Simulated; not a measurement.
Ho II, configuration [Xe] 4f11 6s1.

Calculated with a radial shooting solver on a logarithmic mesh with Libxc functionals: scalar-relativistic Kohn-Sham, LDA (Slater exchange, Perdew-Zunger correlation), spin-polarised, spherical densities, finite nucleus; open shells are filled with parallel spins first (spin-orbit coupling, left out, can overturn this in heavy ions); Fermi nuclear charge, rms radius 5.2022 fm.

Energy parts (hartree):
part                       energy
total                 -12606.9172
kinetic                13628.2117
electron-nucleus      -30885.2177
Hartree                 4912.1651
exchange-correlation    -262.0763

Orbitals (lengths in bohr, moments of r in powers of bohr):
orbital  occ.  eigenvalue (hartree)   <1/r>
1s up       1             -2037.511   75.97
1s down     1             -2037.511   75.97
2s up       1             -341.0594   17.67
2s down     1             -341.0572   17.67
2p up       3             -302.3535   16.38
2p down     3             -302.3518   16.38
3s up       1             -76.35645   6.507
3s down     1             -76.31092   6.510
3p up       3             -64.52382   6.093
3p down     3             -64.47858   6.095
3d up       5             -49.45944   5.779
3d down     5             -49.42410   5.782
4s up       1             -15.28941   2.751
4s down     1             -15.19621   2.750
4p up       3             -11.39184   2.520
4p down     3             -11.30010   2.519
4d up       5              -6.12257   2.223
4d down     5              -6.03300   2.221
5s up       1              -2.11985   1.043
5s down     1              -2.07445   1.036
5p up       3              -1.21390  0.8631
5p down     3              -1.17835  0.8567
4f up       7              -0.39834   1.610
6s up       1              -0.35079  0.3483
4f down     4              -0.32049   1.587
6s down     0              -0.31831  0.3451
5d up       0              -0.26938  0.4736
5d down     0              -0.24104  0.4730
6p up       0              -0.21467  0.2710
6p down     0              -0.18779  0.2584

The highest occupied level is 4f down at -8.721 eV. The spin density at the nucleus is 40.32 e/bohr^3 (1s 0.14, 2s -0.79, 3s -7.72, 4s 1.53, 5s 6.46, 6s 40.71). The electron density at the nucleus is 8.438e+05 e/bohr^3 (large components only).

The run behind this took 0.31 s of wall time on one thread (processor not recorded).
